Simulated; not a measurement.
Results of a calculation; reference values are marked as such.
Correlation energies from several functionals, in hartree. Species: N [He] 2s2 2p3; P11+ [He] 2s2; Np31+ [Kr] 4d10 4f14 5s2; Ti4+ [Ar]. Code: a radial shooting solver on a logarithmic mesh with Libxc functionals. Model: non-relativistic Kohn-Sham, exchange-only B88, spin-polarised, spherical densities, point nucleus. Every spin shell is full or empty, so the densities are truly spherical. Functionals are evaluated on that one density, not self-consistently.

functional         N       P11+    Np31+      Ti4+
PW92        -0.42560   -0.38065  -7.5395   -1.5854
VWN5        -0.42801   -0.38242  -7.5667   -1.5929
PZ          -0.42003   -0.38019  -7.5598   -1.5824
Wigner      -0.26691   -0.21566  -3.4387  -0.95736
LYP         -0.19205   -0.13548  -3.6195  -0.81474
PW91        -0.19591   -0.13204  -4.5351  -0.84293
AM05        -0.37924   -0.33413  -7.1190   -1.4450
OP (B88)    -0.19274   -0.15365  -3.5848  -0.79804
revTPSS     -0.19086   -0.11350  -4.1807  -0.78410
SCAN        -0.18004   -0.11282  -4.1793  -0.74907
r2SCAN      -0.18109   -0.11325  -4.1789  -0.75676
B95         -0.18990   -0.16527  -5.5085  -0.92992
Tao-Mo      -0.15134  -0.085968  -4.0765  -0.71104

Time and hardware: 4 timed runs behind this needed 0.07 to 0.19 s of wall time each, on one thread (processor not recorded).
